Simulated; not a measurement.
Methyldiphenylsulfonium nonaflate, `C[S+](c1ccccc1)c1ccccc1.O=S(=O)([O-])C(F)(F)C(F)(F)C(F)(F)C(F)(F)F`. Charge 0, multiplicity 1. Geometry r2SCAN-D4/def2-SVP; atoms count from 1.

```xyz
44

C    -1.421   -2.245    0.651
S    -0.533   -1.014   -0.337
C     1.176   -1.457   -0.086
C     1.660   -2.772   -0.105
C     3.012   -2.993    0.161
C     3.858   -1.915    0.452
C     3.356   -0.611    0.485
C     2.006   -0.371    0.220
C    -0.945   -1.542   -2.010
C    -0.072   -2.199   -2.882
C    -0.513   -2.490   -4.177
C    -1.800   -2.126   -4.584
C    -2.652   -1.449   -3.705
C    -2.227   -1.136   -2.413
H    -1.203   -3.258    0.292
H    -2.480   -1.974    0.550
H    -1.098   -2.059    1.684
H     0.999   -3.615   -0.324
H     3.406   -4.013    0.148
H     4.914   -2.098    0.666
H     4.012    0.228    0.732
H     1.584    0.636    0.276
H     0.940   -2.469   -2.571
H     0.160   -3.002   -4.870
H    -2.136   -2.359   -5.599
H    -3.651   -1.144   -4.028
H    -2.861   -0.572   -1.719
O    -2.844    1.610    2.677
S    -2.047    1.046    1.588
O    -0.819    0.292    1.989
O    -2.804    0.382    0.486
C    -1.328    2.533    0.709
F    -0.389    2.116   -0.184
F    -2.308    3.143    0.018
C    -0.682    3.626    1.595
F    -1.641    4.238    2.303
F    -0.126    4.536    0.749
C     0.432    3.176    2.571
F    -0.110    2.539    3.613
F     1.301    2.355    1.934
C     1.275    4.353    3.129
F     2.015    3.903    4.145
F     2.094    4.838    2.197
F     0.490    5.333    3.573
```

Single mean-field runs in def2-TZVP are fitted with def2-universal-jkfit.

Q: Estimate the Mulliken populations of the heavy atoms from the PBE0/def2-TZVP orbitals of the program.

A: 
```
atom  charge (e)
  C1       -0.38
  S2        0.28
  C3        0.15
  C4       -0.25
  C5       -0.11
  C6       -0.09
  C7       -0.14
  C8       -0.12
  C9        0.14
 C10       -0.20
 C11       -0.12
 C12       -0.11
 C13       -0.12
 C14       -0.23
 O28       -0.45
 S29        0.83
 O30       -0.53
 O31       -0.54
 C32        0.25
 F33       -0.18
 F34       -0.14
 C35        0.26
 F36       -0.13
 F37       -0.16
 C38        0.28
 F39       -0.12
 F40       -0.17
 C41        0.41
 F42       -0.14
 F43       -0.14
 F44       -0.13
```
Mulliken values depend strongly on the basis.

Q: And the Mayer bond orders between heavy atoms (over 0.3)?

A: C1–S2 0.97 (1.81 Å); S2–C3 0.95 (1.78 Å); S2–C9 0.94 (1.80 Å); C3–C4 1.30 (1.40 Å); C3–C8 1.41 (1.40 Å); C4–C5 1.46 (1.40 Å); C5–C6 1.40 (1.40 Å); C6–C7 1.41 (1.40 Å); C7–C8 1.42 (1.40 Å); C9–C10 1.38 (1.40 Å); C9–C14 1.38 (1.40 Å); C10–C11 1.44 (1.40 Å); C11–C12 1.42 (1.40 Å); C12–C13 1.41 (1.40 Å); C13–C14 1.43 (1.40 Å); O28–S29 1.89 (1.46 Å); S29–O30 1.58 (1.50 Å); S29–O31 1.62 (1.49 Å); S29–C32 0.81 (1.87 Å); C32–F33 1.04 (1.36 Å); C32–F34 1.12 (1.35 Å); C32–C35 0.95 (1.55 Å); C35–F36 1.14 (1.34 Å); C35–F37 1.08 (1.36 Å); C35–C38 0.94 (1.55 Å); C38–F39 1.14 (1.34 Å); C38–F40 1.05 (1.35 Å); C38–C41 0.95 (1.55 Å); C41–F42 1.16 (1.33 Å); C41–F43 1.17 (1.33 Å); C41–F44 1.17 (1.33 Å).
